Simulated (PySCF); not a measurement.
A survey of ¹⁹F NMR shifts

Computed data (PySCF 2.14): GFN2-xTB structure, shielding tensors at PBE0/pcSseg-1 (GIAO). No solvent, non-relativistic, a single conformation, one averaged value for each set of equivalent atoms.

Shieldings were converted by a linear fit to measured shifts: ¹⁹F: δ = 146.13 − 0.903σ +14.6 on sp3 carbon (rms 6.0 ppm, 223 shifts, 7.0 ppm with the 5 outliers that the fit left out vs CFCl3, solution or neat liquid). A few per cent of atoms miss by over 2 rms, more outside the fitted compound classes.

Q: Give the ¹⁹F shifts of `C/C(F)=P/CCC(F)(F)F`, `Cc1cc(F)c(F)nn1`, `CC(C)/C(F)=P/C(F)(F)F`.

A: 
```json
{"compound": "[CH3:1]/[C:2]([F:3])=[P:4]/[CH2:5][CH2:6][C:7]([F:8])([F:9])[F:10]", "environment": "F3: fluorine bonded to C", "δ (ppm)": "-18.2"}
{"compound": "[CH3:1]/[C:2]([F:3])=[P:4]/[CH2:5][CH2:6][C:7]([F:8])([F:9])[F:10]", "environment": "F8/9/10: fluorine of a CF3 group (×3)", "δ (ppm)": "-73.1"}
{"compound": "[CH3:1][c:2]1[cH:3][c:4]([F:5])[c:6]([F:7])[n:8][n:9]1", "environment": "F7: aryl fluorine", "δ (ppm)": "-105.2"}
{"compound": "[CH3:1][c:2]1[cH:3][c:4]([F:5])[c:6]([F:7])[n:8][n:9]1", "environment": "F5: aryl fluorine", "δ (ppm)": "-137.0"}
{"compound": "[CH3:1][CH:2]([CH3:3])/[C:4]([F:5])=[P:6]/[C:7]([F:8])([F:9])[F:10]", "environment": "F5: fluorine bonded to C", "δ (ppm)": "6.7"}
{"compound": "[CH3:1][CH:2]([CH3:3])/[C:4]([F:5])=[P:6]/[C:7]([F:8])([F:9])[F:10]", "environment": "F8/9/10: fluorine of a CF3 group (×3)", "δ (ppm)": "-46.0"}
```

Q: Order these by ¹⁹F shift, lowest first.
A. FC(F)(F)c1cncnn1
B. O=Cc1cccc(F)c1
C. O=Cc1ccc(F)cc1

A: B (-111.6 ppm, aryl fluorine), C (-100.3 ppm, aryl fluorine), A (-65.4 ppm, fluorine of a CF3 group).

Run times: 6 timed runs behind this (PBE0/pcSseg-1 NMR shielding; inputs of 12 to 17 atoms) needed 22 s to 1.7 min of wall time each (median 34 s), on one thread of Arm Neoverse V1 (where recorded). Some hosts were shared with other jobs.
